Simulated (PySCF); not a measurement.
PySCF job for GeH5Si, SMILES [SiH2][GeH3], multiplicity 2, PBE/def2-TZVPD. Coordinates come from a B3LYP-D3(BJ)/def2-TZVP optimisation. The isomer is the one that the SMILES or the coordinates give; other isomers of the formula were not compared.

```python
import numpy as np
from pyscf import gto, scf, dft, lo
from pyscf.data import radii
from pyscf.prop.polarizability import uks as pol

mol = gto.M(
    atom='''
    Si    1.64250563    0.09325849    0.00000000
    Ge   -0.73906256   -0.00671178    0.00000000
    H     2.24747124   -0.51835707   -1.21176496
    H     2.24747124   -0.51835708    1.21176494
    H    -1.28983907    0.70266366    1.24937945
    H    -1.28983908    0.70266366   -1.24937944
    H    -1.26034127   -1.45945512   -0.00000001
    ''',
    basis='def2-TZVPD',
    charge=0,
    spin=1,
    max_memory=1600,
    verbose=4,
)
mf = dft.UKS(mol, xc='pbe').density_fit(auxbasis='def2-universal-jkfit')
mf.grids.level = 3
mf.conv_tol = 1e-10
mf.max_cycle = 100
mf.kernel()
fine, coarse = mf.grids, dft.Grids(mol).set(level=1).build(with_non0tab=True)
for _ in range(3):  # follow internal instabilities
    mf.grids = coarse
    mo, _, stable, _ = mf.stability(return_status=True, nroots=4)
    mf.grids = fine
    if stable:
        break
    mf.kernel(mf.make_rdm1(mo, mf.mo_occ))
mf.analyze()

# [left out here: the lines that compute and print the populations, bond orders and multipoles]
```

Output:

```
[...]
spin_pop of  0 Si 4f+1      0.00010
spin_pop of  0 Si 4f+2     -0.00012
spin_pop of  0 Si 4f+3     -0.00011
spin_pop of  1 Ge 1s        0.00000
spin_pop of  1 Ge 2s        0.00000
spin_pop of  1 Ge 3s        0.00000
spin_pop of  1 Ge 4s       -0.00059
spin_pop of  1 Ge 5s        0.00018
spin_pop of  1 Ge 6s        0.00004
spin_pop of  1 Ge 7s        0.00005
spin_pop of  1 Ge 2px       0.00000
spin_pop of  1 Ge 2py      -0.00000
spin_pop of  1 Ge 2pz      -0.00000
spin_pop of  1 Ge 3px       0.00000
spin_pop of  1 Ge 3py      -0.00000
spin_pop of  1 Ge 3pz       0.00000
spin_pop of  1 Ge 4px       0.00730
spin_pop of  1 Ge 4py      -0.00596
spin_pop of  1 Ge 4pz       0.00178
spin_pop of  1 Ge 5px      -0.00007
spin_pop of  1 Ge 5py       0.00006
spin_pop of  1 Ge 5pz       0.00003
spin_pop of  1 Ge 6px      -0.00002
spin_pop of  1 Ge 6py       0.00001
spin_pop of  1 Ge 6pz       0.00000
spin_pop of  1 Ge 3dxy      0.00005
spin_pop of  1 Ge 3dyz     -0.00000
spin_pop of  1 Ge 3dz^2     0.00001
spin_pop of  1 Ge 3dxz     -0.00001
spin_pop of  1 Ge 3dx2-y2    0.00001
spin_pop of  1 Ge 4dxy      0.00070
spin_pop of  1 Ge 4dyz     -0.00002
spin_pop of  1 Ge 4dz^2     0.00011
spin_pop of  1 Ge 4dxz     -0.00002
spin_pop of  1 Ge 4dx2-y2   -0.00011
spin_pop of  1 Ge 5dxy      0.00033
spin_pop of  1 Ge 5dyz     -0.00001
spin_pop of  1 Ge 5dz^2     0.00008
spin_pop of  1 Ge 5dxz      0.00001
spin_pop of  1 Ge 5dx2-y2   -0.00015
spin_pop of  1 Ge 6dxy     -0.00002
spin_pop of  1 Ge 6dyz      0.00000
spin_pop of  1 Ge 6dz^2     0.00000
spin_pop of  1 Ge 6dxz      0.00002
spin_pop of  1 Ge 6dx2-y2   -0.00000
spin_pop of  1 Ge 7dxy      0.00001
spin_pop of  1 Ge 7dyz      0.00000
spin_pop of  1 Ge 7dz^2     0.00004
spin_pop of  1 Ge 7dxz      0.00000
spin_pop of  1 Ge 7dx2-y2    0.00002
spin_pop of  1 Ge 4f-3     -0.00002
spin_pop of  1 Ge 4f-2      0.00000
spin_pop of  1 Ge 4f-1      0.00002
spin_pop of  1 Ge 4f+0      0.00000
spin_pop of  1 Ge 4f+1     -0.00001
spin_pop of  1 Ge 4f+2      0.00000
spin_pop of  1 Ge 4f+3     -0.00000
spin_pop of  2 H 1s       -0.00506
spin_pop of  2 H 2s        0.00002
spin_pop of  2 H 3s        0.00005
spin_pop of  2 H 2px       0.00007
spin_pop of  2 H 2py      -0.00010
spin_pop of  2 H 2pz      -0.00000
spin_pop of  2 H 3px      -0.00000
spin_pop of  2 H 3py      -0.00001
spin_pop of  2 H 3pz       0.00002
spin_pop of  3 H 1s       -0.00506
spin_pop of  3 H 2s        0.00002
spin_pop of  3 H 3s        0.00005
spin_pop of  3 H 2px       0.00007
spin_pop of  3 H 2py      -0.00010
spin_pop of  3 H 2pz      -0.00000
spin_pop of  3 H 3px      -0.00000
spin_pop of  3 H 3py      -0.00001
spin_pop of  3 H 3pz       0.00002
spin_pop of  4 H 1s       -0.00231
spin_pop of  4 H 2s        0.00002
spin_pop of  4 H 3s        0.00000
spin_pop of  4 H 2px       0.00002
spin_pop of  4 H 2py       0.00001
spin_pop of  4 H 2pz       0.00001
spin_pop of  4 H 3px       0.00007
spin_pop of  4 H 3py      -0.00000
spin_pop of  4 H 3pz       0.00000
spin_pop of  5 H 1s       -0.00231
spin_pop of  5 H 2s        0.00002
spin_pop of  5 H 3s        0.00000
spin_pop of  5 H 2px       0.00002
spin_pop of  5 H 2py       0.00001
spin_pop of  5 H 2pz       0.00001
spin_pop of  5 H 3px       0.00007
spin_pop of  5 H 3py      -0.00000
spin_pop of  5 H 3pz       0.00000
spin_pop of  6 H 1s        0.04518
spin_pop of  6 H 2s        0.00025
spin_pop of  6 H 3s        0.00017
spin_pop of  6 H 2px      -0.00000
spin_pop of  6 H 2py       0.00003
spin_pop of  6 H 2pz      -0.00000
spin_pop of  6 H 3px      -0.00007
spin_pop of  6 H 3py       0.00013
spin_pop of  6 H 3pz      -0.00000
 ** Mulliken Spin Density (per atom)  **
spin density of  0 Si =      0.96484
spin density of  1 Ge =      0.00387
spin density of  2 H =     -0.00502
spin density of  3 H =     -0.00502
spin density of  4 H =     -0.00218
spin density of  5 H =     -0.00218
spin density of  6 H =      0.04569
 ** Mulliken pop alpha/beta on meta-lowdin orthogonal AOs **
 ** Mulliken pop       alpha | beta **
pop of  0 Si 1s        0.99999 | 0.99999
pop of  0 Si 2s        0.99978 | 0.99978
pop of  0 Si 3s        0.68795 | 0.57104
pop of  0 Si 4s        0.00254 | 0.00172
pop of  0 Si 5s        0.00013 | 0.00011
pop of  0 Si 6s        0.00005 | 0.00005
pop of  0 Si 2px       0.99989 | 0.99989
pop of  0 Si 2py       0.99990 | 0.99987
pop of  0 Si 2pz       0.99989 | 0.99990
pop of  0 Si 3px       0.46561 | 0.38728
pop of  0 Si 3py       0.81492 | 0.06204
pop of  0 Si 3pz       0.43723 | 0.41989
pop of  0 Si 4px       0.00313 | 0.00334
pop of  0 Si 4py       0.00143 | 0.00095
pop of  0 Si 4pz       0.00369 | 0.00383
pop of  0 Si 5px       0.00008 | 0.00011
pop of  0 Si 5py       0.00008 | 0.00006
pop of  0 Si 5pz       0.00022 | 0.00030
pop of  0 Si 6px       0.00002 | 0.00002
pop of  0 Si 6py       0.00004 | 0.00001
pop of  0 Si 6pz       0.00003 | 0.00004
pop of  0 Si 3dxy      0.00055 | 0.00093
pop of  0 Si 3dyz      0.00216 | 0.00295
pop of  0 Si 3dz^2     0.00262 | 0.00210
pop of  0 Si 3dxz      0.00112 | 0.00088
pop of  0 Si 3dx2-y2    0.00232 | 0.00317
pop of  0 Si 4dxy      0.00035 | 0.00045
pop of  0 Si 4dyz      0.00023 | 0.00028
pop of  0 Si 4dz^2     0.00030 | 0.00038
pop of  0 Si 4dxz      0.00107 | 0.00107
pop of  0 Si 4dx2-y2    0.00007 | 0.00007
pop of  0 Si 5dxy      0.00020 | 0.00009
pop of  0 Si 5dyz      0.00009 | 0.00013
pop of  0 Si 5dz^2     0.00009 | 0.00007
pop of  0 Si 5dxz      0.00017 | 0.00018
pop of  0 Si 5dx2-y2    0.00003 | 0.00002
pop of  0 Si 4f-3      0.00008 | 0.00014
pop of  0 Si 4f-2      0.00004 | 0.00002
pop of  0 Si 4f-1      0.00014 | 0.00012
pop of  0 Si 4f+0      0.00003 | 0.00002
pop of  0 Si 4f+1      0.00035 | 0.00025
pop of  0 Si 4f+2      0.00002 | 0.00014
pop of  0 Si 4f+3      0.00012 | 0.00023
pop of  1 Ge 1s        0.99999 | 0.99999
pop of  1 Ge 2s        0.99982 | 0.99982
pop of  1 Ge 3s        0.99946 | 0.99946
pop of  1 Ge 4s        0.60170 | 0.60228
pop of  1 Ge 5s        0.00176 | 0.00158
pop of  1 Ge 6s        0.00065 | 0.00060
pop of  1 Ge 7s        0.00018 | 0.00014
pop of  1 Ge 2px       0.99997 | 0.99997
pop of  1 Ge 2py       0.99997 | 0.99997
pop of  1 Ge 2pz       0.99997 | 0.99997
pop of  1 Ge 3px       0.99990 | 0.99990
pop of  1 Ge 3py       0.99991 | 0.99991
pop of  1 Ge 3pz       0.99991 | 0.99991
pop of  1 Ge 4px       0.45051 | 0.44321
pop of  1 Ge 4py       0.44424 | 0.45020
pop of  1 Ge 4pz       0.44706 | 0.44528
pop of  1 Ge 5px       0.00259 | 0.00266
pop of  1 Ge 5py       0.00273 | 0.00267
pop of  1 Ge 5pz       0.00287 | 0.00284
pop of  1 Ge 6px       0.00007 | 0.00009
pop of  1 Ge 6py       0.00006 | 0.00005
pop of  1 Ge 6pz       0.00006 | 0.00006
pop of  1 Ge 3dxy      0.99943 | 0.99938
pop of  1 Ge 3dyz      0.99934 | 0.99935
pop of  1 Ge 3dz^2     0.99935 | 0.99935
pop of  1 Ge 3dxz      0.99937 | 0.99938
pop of  1 Ge 3dx2-y2    0.99937 | 0.99936
pop of  1 Ge 4dxy      0.00116 | 0.00045
pop of  1 Ge 4dyz      0.00109 | 0.00111
pop of  1 Ge 4dz^2     0.00125 | 0.00115
pop of  1 Ge 4dxz      0.00050 | 0.00052
pop of  1 Ge 4dx2-y2    0.00116 | 0.00127
pop of  1 Ge 5dxy      0.00045 | 0.00012
pop of  1 Ge 5dyz      0.00036 | 0.00037
pop of  1 Ge 5dz^2     0.00054 | 0.00047
pop of  1 Ge 5dxz      0.00011 | 0.00010
pop of  1 Ge 5dx2-y2    0.00063 | 0.00078
pop of  1 Ge 6dxy      0.00018 | 0.00019
pop of  1 Ge 6dyz      0.00013 | 0.00013
pop of  1 Ge 6dz^2     0.00014 | 0.00013
pop of  1 Ge 6dxz      0.00026 | 0.00024
pop of  1 Ge 6dx2-y2    0.00013 | 0.00014
pop of  1 Ge 7dxy      0.00008 | 0.00007
pop of  1 Ge 7dyz      0.00005 | 0.00005
pop of  1 Ge 7dz^2     0.00008 | 0.00003
pop of  1 Ge 7dxz      0.00014 | 0.00014
pop of  1 Ge 7dx2-y2    0.00005 | 0.00004
pop of  1 Ge 4f-3      0.00005 | 0.00007
pop of  1 Ge 4f-2      0.00002 | 0.00002
pop of  1 Ge 4f-1      0.00039 | 0.00038
pop of  1 Ge 4f+0      0.00001 | 0.00001
pop of  1 Ge 4f+1      0.00028 | 0.00029
pop of  1 Ge 4f+2      0.00001 | 0.00001
pop of  1 Ge 4f+3      0.00042 | 0.00042
pop of  2 H 1s        0.51838 | 0.52344
pop of  2 H 2s        0.00167 | 0.00166
pop of  2 H 3s        0.00023 | 0.00018
pop of  2 H 2px       0.00042 | 0.00035
pop of  2 H 2py       0.00021 | 0.00031
pop of  2 H 2pz       0.00095 | 0.00095
pop of  2 H 3px       0.00029 | 0.00029
pop of  2 H 3py       0.00017 | 0.00017
pop of  2 H 3pz       0.00030 | 0.00029
pop of  3 H 1s        0.51838 | 0.52344
pop of  3 H 2s        0.00167 | 0.00166
pop of  3 H 3s        0.00023 | 0.00018
pop of  3 H 2px       0.00042 | 0.00035
pop of  3 H 2py       0.00021 | 0.00031
pop of  3 H 2pz       0.00095 | 0.00095
pop of  3 H 3px       0.00029 | 0.00029
pop of  3 H 3py       0.00017 | 0.00017
pop of  3 H 3pz       0.00030 | 0.00029
pop of  4 H 1s        0.51033 | 0.51264
pop of  4 H 2s        0.00153 | 0.00151
pop of  4 H 3s        0.00019 | 0.00019
pop of  4 H 2px       0.00021 | 0.00018
pop of  4 H 2py       0.00023 | 0.00022
pop of  4 H 2pz       0.00053 | 0.00052
pop of  4 H 3px       0.00038 | 0.00031
pop of  4 H 3py       0.00029 | 0.00030
pop of  4 H 3pz       0.00022 | 0.00021
pop of  5 H 1s        0.51033 | 0.51264
pop of  5 H 2s        0.00153 | 0.00151
pop of  5 H 3s        0.00019 | 0.00019
pop of  5 H 2px       0.00021 | 0.00018
pop of  5 H 2py       0.00023 | 0.00022
pop of  5 H 2pz       0.00053 | 0.00052
pop of  5 H 3px       0.00038 | 0.00031
pop of  5 H 3py       0.00029 | 0.00030
pop of  5 H 3pz       0.00022 | 0.00021
pop of  6 H 1s        0.53428 | 0.48910
pop of  6 H 2s        0.00175 | 0.00150
pop of  6 H 3s        0.00035 | 0.00017
pop of  6 H 2px       0.00023 | 0.00023
pop of  6 H 2py       0.00069 | 0.00065
pop of  6 H 2pz       0.00008 | 0.00009
pop of  6 H 3px       0.00030 | 0.00037
pop of  6 H 3py       0.00026 | 0.00012
pop of  6 H 3pz       0.00033 | 0.00033
In total            26.00000 | 25.00000
 [note: PySCF takes these on meta-Lowdin orbitals]
 ** Mulliken atomic charges   ( Nelec_alpha | Nelec_beta ) **
charge of  0Si =      0.10733  (     7.42876      6.46392 )
charge of  1Ge =      0.08405  (    15.95991     15.95604 )
charge of  2H =     -0.05025  (     0.52262      0.52764 )
charge of  3H =     -0.05025  (     0.52262      0.52764 )
charge of  4H =     -0.03001  (     0.51392      0.51610 )
charge of  5H =     -0.03001  (     0.51392      0.51610 )
charge of  6H =     -0.03084  (     0.53827      0.49257 )
Dipole moment(X, Y, Z, Debye): -0.04464, -0.01276,  0.00000
Mulliken charges [-0.0704 -0.1821  0.0167  0.0167  0.0735  0.0735  0.072 ] spin [ 0.9179  0.0132  0.0151  0.0151 -0.0023 -0.0023  0.0433]
lowdin charges [ 0.3548  0.464  -0.1806 -0.1806 -0.1527 -0.1527 -0.1522] spin [ 0.7222  0.1113  0.0695  0.0695 -0.0029 -0.0029  0.0334]
meta_lowdin charges [ 0.1073  0.084  -0.0503 -0.0503 -0.03   -0.03   -0.0308] spin [ 0.9648  0.0039 -0.005  -0.005  -0.0022 -0.0022  0.0457]
bond order Si1-Ge2: Mayer 0.962, Wiberg (Lowdin) 1.234
bond order Si1-H3: Mayer 0.940, Wiberg (Lowdin) 1.103
bond order Ge2-H3: Mayer 0.023, Wiberg (Lowdin) 0.167
bond order Si1-H4: Mayer 0.940, Wiberg (Lowdin) 1.103
bond order Ge2-H4: Mayer 0.023, Wiberg (Lowdin) 0.167
bond order H3-H4: Mayer 0.020, Wiberg (Lowdin) 0.159
bond order Si1-H5: Mayer 0.015, Wiberg (Lowdin) 0.164
bond order Ge2-H5: Mayer 0.917, Wiberg (Lowdin) 0.970
bond order Si1-H6: Mayer 0.015, Wiberg (Lowdin) 0.164
bond order Ge2-H6: Mayer 0.917, Wiberg (Lowdin) 0.970
bond order H5-H6: Mayer 0.019, Wiberg (Lowdin) 0.134
bond order Si1-H7: Mayer 0.039, Wiberg (Lowdin) 0.171
bond order Ge2-H7: Mayer 0.898, Wiberg (Lowdin) 0.965
bond order H5-H7: Mayer 0.018, Wiberg (Lowdin) 0.135
bond order H6-H7: Mayer 0.018, Wiberg (Lowdin) 0.135
dipole / D [-0.0446 -0.0128  0.    ] traceless quadrupole (Buckingham) / D A [[-0.3845  0.008   0.    ]
 [ 0.008  -0.1444 -0.    ]
 [ 0.     -0.      0.5289]]
ESP charges [-0.033   0.0923  0.0041  0.0041 -0.0218 -0.0218 -0.024 ]
Isotropic polarizability 71.9396448471
Polarizability anisotropy 27.319547958
```

The run converged.
